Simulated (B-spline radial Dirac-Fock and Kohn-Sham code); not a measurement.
**Conversion-electron coefficients: Og, 47.3 keV**

Z = 118 (oganesson), transition energy 47.3 keV. Calculated with a radial B-spline solver, using a Dirac-Hartree-Slater potential of the neutral atom with a Latter tail (no hole, which puts coefficients of high multipoles low close above an edge), finite nucleus with surface currents. The K shell is not open to conversion at this energy. Subshells that would emit electrons below 1 keV are left out.

```tsv
subshell	electron energy (keV)	E1	E2	E4	M1	M4
L2	1.56	0.436	2070	204000	103	844
L3	16.46	0.451	1170	314000	0.615	2.56e+07
M1	34.61	0.0446	37.4	12000	114	982000
M2	35.09	0.0833	638	670000	29.5	51500
M3	38.73	0.0963	379	215000	0.180	1.59e+07
M4	39.56	0.0307	7.72	583000	0.0262	211000
M5	40.14	0.0324	1.70	569000	0.0109	3.83e+06
N1	43.54	0.0142	12.9	6960	33.9	452000
N2	43.80	0.0238	196	287000	8.89	27800
N3	44.86	0.0276	119	79100	0.0549	5.80e+06
N4	45.27	0.00944	2.82	232000	0.00900	93300
N5	45.43	0.0100	0.561	226000	0.00369	1.52e+06
N6	45.97	0.000642	0.0201	487	0.000204	4640
N7	46.01	0.000723	0.0201	2700	0.000148	3700
total		1.29	4760	3.72e+06	308	5.77e+07
```

Q: For a pure E4 transition, what fraction of decays emits a photon?

A: 1/(1 + α) = 2.69e-07 with the total α = 3.72e+06; the total includes the outer subshells that are not listed.
